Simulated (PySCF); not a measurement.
PySCF was given this input:
```python
from pyscf import gto, scf, dft

mol = gto.M(
    atom='''
C     0.45442665    1.88359262    0.88517973
N     0.76851373    0.83175148    0.32971994
C    -0.05620880   -0.25569341   -0.12075115
C     0.42485553   -1.51375230    0.61128314
C     0.18373579   -0.40343272   -1.62760514
C    -1.54427029   -0.01227668    0.16022372
H     1.19965353    2.61297469    1.16664007
H     0.26563510   -1.40942486    1.68218002
H    -0.12139352   -2.38426540    0.25782081
H     1.48634683   -1.66779021    0.43333826
H    -0.36583911   -1.25863080   -2.01194923
H    -0.14710987    0.49120267   -2.15031362
H     1.24304071   -0.54740271   -1.82585136
H    -1.70550430    0.11184399    1.22835626
H    -1.87493762    0.89205855   -0.34489642
H    -2.13472114   -0.85345131   -0.19334609
''',
    basis='sto-3g',
    spin=1,
    verbose=4,
)

mf = dft.UKS(mol)
mf.xc = 'blyp'
mf.kernel()
```

Question: What does this run give for the Mulliken (on the basis functions themselves) charges in atom order, dipole moment, total energy, HOMO energy, <S^2>?

Answer: 
The Mulliken (on the basis functions themselves) charges in atom order comes out as C1 -0.03, N2 -0.22, C3 0.11, C4 -0.22, C5 -0.22, C6 -0.23, H7 0.08, H8 0.08, H9 0.08, H10 0.08, H11 0.08, H12 0.08, H13 0.08, H14 0.08, H15 0.08, H16 0.08, the dipole moment comes out as 1.05 D and the total energy is -495.902563 Ry. The HOMO energy is -0.97 eV and the <S^2> is 0.751.

These values belong to the state on which the SCF converged, which isn't shown to be the lowest.
